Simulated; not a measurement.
Reactions of `[SiH]N([SiH3])[SiH3]`.

Computed with an electronic-structure code on PBE0-D4/def2-TZVP structures; ΔE is electronic, products minus reactants. CCSD(T)/CBS adds triple-zeta CCSD(T) − MP2 to the extrapolated MP2 energy (def2 sets, frozen cores). Small cases extrapolate CCSD(T) itself. For Ga outer-core shells are correlated without core-valence functions, which leaves a few kJ/mol of doubt a bond. Scalar relativity is left out up to krypton. One conformer a species, not always the lowest.

**Question.** Order these by ΔE at CCSD(T)/CBS, lowest first. (Estimate.)
A. `[SiH]N([SiH3])[SiH3]` + NH₃ → `N[SiH]` + `[SiH3]N[SiH3]`
B. `[SiH]N([SiH3])[SiH3]` + `[Cl][GaH2]` → `[SiH]Cl` + `[SiH3][N]([SiH3])[GaH2]`
C. `[SiH]N([SiH3])[SiH3]` + `FC1=CCC1(F)F` → `F[Si]N([SiH3])[SiH3]` + `FC1(F)C=CC1`

**Answer.** C (-63.9 kcal/mol), A (-0.3 kcal/mol), B (+11.7 kcal/mol).

Largest T1 diagnostic: 0.015, for `N[SiH]`.

Extrapolated directly: `[SiH]N([SiH3])[SiH3]` + NH₃ → `N[SiH]` + `[SiH3]N[SiH3]`.

Wall times of runs on species here: PBE0-D4/def2-TZVP vibrational analysis (10 runs), 6 s to 2.9 min each. They ran on 2 to 4 threads of various AMD EPYC, Arm Neoverse and Intel Xeon processors (where recorded), plus one NVIDIA H100 GPU for one of the runs. Some shared hosts and GPUs; development build.
